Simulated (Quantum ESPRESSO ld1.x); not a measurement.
The run below uses ld1.x (Quantum ESPRESSO 7.5).

```
 &input
    zed=84.0,
    iswitch=1,
    rel=2,
    dft='REVPBE',
    config='[Hg] 6p2 7d1',
    dx=0.01,
    rmax=200,
    rel_dist='energy',
    verbosity='high',
    lsmall=.true.,
    prefix='ld1',
    max_out_wfc=37,
    file_charge='ld1.rho',
 /
```

It prints (banner and zero overlaps left out):

```
     Program LD1 v.7.5 starts

     --------------------------- All-electron run ----------------------------

     dirac relativistic calculation

     atomic number is 84.00
     dft =REVPBE   lsd =0 sic =0 latt =0  beta=0.20 tr2=1.0E-14
     Exchange-correlation= REVPBE
                           (   1   4   4   4   0   0   0)
     mesh =1773 r(mesh) = 198.18148 a.u. xmin = -8.00 dx = 0.01000
     1 Ry =  13.60569312 eV, c = 137.03599908

     n l j   nl                  e(Ry)          e(Ha)          e(eV)
     Spin orbit split results
     1 0 0.5 1S 1( 2.00)   -6844.959877316   -3422.479938658 -93130.4235300
     2 0 0.5 2S 1( 2.00)   -1235.044781312    -617.522390656 -16803.6402877
     2 1 0.5 2P 1( 2.00)   -1186.916336645    -593.458168322 -16148.8194391
     2 1 1.5 2P 1( 4.00)   -1006.336302857    -503.168151429 -13691.9029152
     3 0 0.5 3S 1( 2.00)    -300.466591683    -150.233295842  -4088.0562402
     3 1 0.5 3P 1( 2.00)    -278.756399511    -139.378199755  -3792.6740278
     3 1 1.5 3P 1( 4.00)    -238.182275916    -119.091137958  -3240.6349534
     4 0 0.5 4S 1( 2.00)     -70.656811262     -35.328405631   -961.3348911
     4 1 0.5 4P 1( 2.00)     -61.182347329     -30.591173665   -832.4282423
     4 1 1.5 4P 1( 4.00)     -51.117657817     -25.558828908   -695.4911654
     3 2 1.5 3D 1( 4.00)    -202.853733944    -101.426866972  -2759.9656529
     3 2 2.5 3D 1( 6.00)    -194.289002159     -97.144501079  -2643.4365405
     5 0 0.5 5S 1( 2.00)     -13.603676701      -6.801838350   -185.0874505
     5 1 0.5 5P 1( 2.00)     -10.273564939      -5.136782469   -139.7789718
     5 1 1.5 5P 1( 4.00)      -8.281241395      -4.140620697   -112.6720291
     4 2 1.5 4D 1( 4.00)     -35.771381007     -17.885690504   -486.6944326
     4 2 2.5 4D 1( 6.00)     -33.893913427     -16.946956713   -461.1501848
     6 0 0.5 6S 1( 2.00)      -2.185610459      -1.092805230    -29.7367452
     5 2 1.5 5D 1( 4.00)      -3.596514783      -1.798257392    -48.9330765
     5 2 2.5 5D 1( 6.00)      -3.342846449      -1.671423225    -45.4817429
     4 3 2.5 4F 1( 6.00)     -13.937706941      -6.968853470   -189.6321635
     4 3 3.5 4F 1( 8.00)     -13.498386597      -6.749193299   -183.6549057
     6 1 0.5 6P 1( 2.00)      -1.433196332      -0.716598166    -19.4996295
     6 1 1.5 6P 1( 0.00)      -1.203862432      -0.601931216    -16.3793828
     7 2 1.5 7D 1( 1.00)      -0.219647771      -0.109823885     -2.9884602
     7 2 2.5 7D 1( 0.00)      -0.215990512      -0.107995256     -2.9387006
     Averaged results
     1 0     1S 1( 2.00)   -6844.959877316   -3422.479938658 -93130.4235300
     2 0     2S 1( 2.00)   -1235.044781312    -617.522390656 -16803.6402877
     2 1     2P 1( 6.00)   -1066.529647453    -533.264823727 -14510.8750898
     3 0     3S 1( 2.00)    -300.466591683    -150.233295842  -4088.0562402
     3 1     3P 1( 6.00)    -251.706983781    -125.853491890  -3424.6479782
     4 0     4S 1( 2.00)     -70.656811262     -35.328405631   -961.3348911
     4 1     4P 1( 6.00)     -54.472554321     -27.236277161   -741.1368577
     3 2     3D 1(10.00)    -197.714894873     -98.857447437  -2690.0481855
     5 0     5S 1( 2.00)     -13.603676701      -6.801838350   -185.0874505
     5 1     5P 1( 6.00)      -8.945349243      -4.472674621   -121.7076767
     4 2     4D 1(10.00)     -34.644900459     -17.322450229   -471.3678839
     6 0     6S 1( 2.00)      -2.185610459      -1.092805230    -29.7367452
     5 2     5D 1(10.00)      -3.444313783      -1.722156891    -46.8622763
     4 3     4F 1(14.00)     -13.686666744      -6.843333372   -186.2165876
     6 1     6P 1( 2.00)      -1.280307065      -0.640153533    -17.4194650
     7 2     7D 1( 1.00)      -0.217453415      -0.108726708     -2.9586044

     final scf error:  5.3E-15 reached in  42 iterations

     Etot =  -44495.028078 Ry,  -22247.514039 Ha, -605385.697531 eV

     Ekin =   52303.279295 Ry,   26151.639647 Ha,  711622.367410 eV
     Encl = -112953.050240 Ry,  -56476.525120 Ha,-1536804.538870 eV
     Eh   =   16969.017237 Ry,    8484.508618 Ha,  230875.241123 eV
     Exc  =    -814.274370 Ry,    -407.137185 Ha,  -11078.767195 eV

     normalization and overlap integrals

     s(1S/1S) =  1.000000  <r> =   0.0155  <r2> =    0.0003  r(max) =   0.0095
     LC norm =  0.89653902 + SC norm =  0.10346098 =  1.00000000
     s(2S/2S) =  1.000000  <r> =   0.0646  <r2> =    0.0050  r(max) =   0.0555
     LC norm =  0.97604224 + SC norm =  0.02395776 =  1.00000000
     s(2P/2P) =  1.000000  <r> =   0.0529  <r2> =    0.0035  r(max) =   0.0407
     LC norm =  0.97595473 + SC norm =  0.02404527 =  1.00000000
     s(2P/2P) =  1.000000  <r> =   0.0621  <r2> =    0.0047  r(max) =   0.0483
     LC norm =  0.97900632 + SC norm =  0.02099368 =  1.00000000
     s(3S/3S) =  1.000000  <r> =   0.1681  <r2> =    0.0325  r(max) =   0.1555
     LC norm =  0.99190451 + SC norm =  0.00809549 =  1.00000000
     s(3P/3P) =  1.000000  <r> =   0.1587  <r2> =    0.0294  r(max) =   0.1450
     LC norm =  0.99196069 + SC norm =  0.00803931 =  1.00000000
     s(3P/3P) =  1.000000  <r> =   0.1754  <r2> =    0.0357  r(max) =   0.1619
     LC norm =  0.99284989 + SC norm =  0.00715011 =  1.00000000
     s(4S/4S) =  1.000000  <r> =   0.3698  <r2> =    0.1545  r(max) =   0.3497
     LC norm =  0.99718144 + SC norm =  0.00281856 =  1.00000000
     s(4P/4P) =  1.000000  <r> =   0.3704  <r2> =    0.1562  r(max) =   0.3462
     LC norm =  0.99728037 + SC norm =  0.00271963 =  1.00000000
     s(4P/4P) =  1.000000  <r> =   0.4052  <r2> =    0.1866  r(max) =   0.3788
     LC norm =  0.99762262 + SC norm =  0.00237738 =  1.00000000
     s(3D/3D) =  1.000000  <r> =   0.1521  <r2> =    0.0272  r(max) =   0.1248
     LC norm =  0.99296114 + SC norm =  0.00703886 =  1.00000000
     s(3D/3D) =  1.000000  <r> =   0.1571  <r2> =    0.0289  r(max) =   0.1299
     LC norm =  0.99319550 + SC norm =  0.00680450 =  1.00000000
     s(5S/5S) =  1.000000  <r> =   0.8101  <r2> =    0.7349  r(max) =   0.7552
     LC norm =  0.99921102 + SC norm =  0.00078898 =  1.00000000
     s(5P/5P) =  1.000000  <r> =   0.8596  <r2> =    0.8321  r(max) =   0.7860
     LC norm =  0.99929995 + SC norm =  0.00070005 =  1.00000000
     s(5P/5P) =  1.000000  <r> =   0.9470  <r2> =    1.0100  r(max) =   0.8600
     LC norm =  0.99940967 + SC norm =  0.00059033 =  1.00000000
     s(4D/4D) =  1.000000  <r> =   0.4079  <r2> =    0.1921  r(max) =   0.3713
     LC norm =  0.99782638 + SC norm =  0.00217362 =  1.00000000
     s(4D/4D) =  1.000000  <r> =   0.4189  <r2> =    0.2024  r(max) =   0.3788
     LC norm =  0.99791341 + SC norm =  0.00208659 =  1.00000000
     s(6S/6S) =  1.000000  <r> =   1.9851  <r2> =    4.4171  r(max) =   1.7668
     LC norm =  0.99985617 + SC norm =  0.00014383 =  1.00000000
     s(5D/5D) =  1.000000  <r> =   1.1494  <r2> =    1.5191  r(max) =   0.9794
     LC norm =  0.99959718 + SC norm =  0.00040282 =  1.00000000
     s(5D/5D) =  1.000000  <r> =   1.1881  <r2> =    1.6246  r(max) =   1.0092
     LC norm =  0.99962123 + SC norm =  0.00037877 =  1.00000000
     s(4F/4F) =  1.000000  <r> =   0.4261  <r2> =    0.2162  r(max) =   0.3326
     LC norm =  0.99826889 + SC norm =  0.00173111 =  1.00000000
     s(4F/4F) =  1.000000  <r> =   0.4321  <r2> =    0.2222  r(max) =   0.3359
     LC norm =  0.99830441 + SC norm =  0.00169559 =  1.00000000
     s(6P/6P) =  1.000000  <r> =   2.3236  <r2> =    6.0910  r(max) =   2.0121
     LC norm =  0.99989712 + SC norm =  0.00010288 =  1.00000000
     s(6P/6P) =  1.000000  <r> =   2.5888  <r2> =    7.5543  r(max) =   2.2461
     LC norm =  0.99991705 + SC norm =  0.00008295 =  1.00000000
     s(7D/7D) =  1.000000  <r> =   9.5586  <r2> =  101.5772  r(max) =   9.4800
     LC norm =  0.99999108 + SC norm =  0.00000892 =  1.00000000
     s(7D/7D) =  1.000000  <r> =   9.6353  <r2> =  103.4947  r(max) =   9.6715
     LC norm =  0.99999090 + SC norm =  0.00000910 =  1.00000000

     LC charge = 82.40776788 + SC charge =  0.59223212 = 83.00000000

     ------------------------ End of All-electron run ------------------------
```

Run on one thread of a shared host, so times are rough (Intel(R) Xeon(R) Processor @ 2.60GHz): 0.89 s of CPU time, 0.93 s wall, 42 iterations on 1773 mesh points.
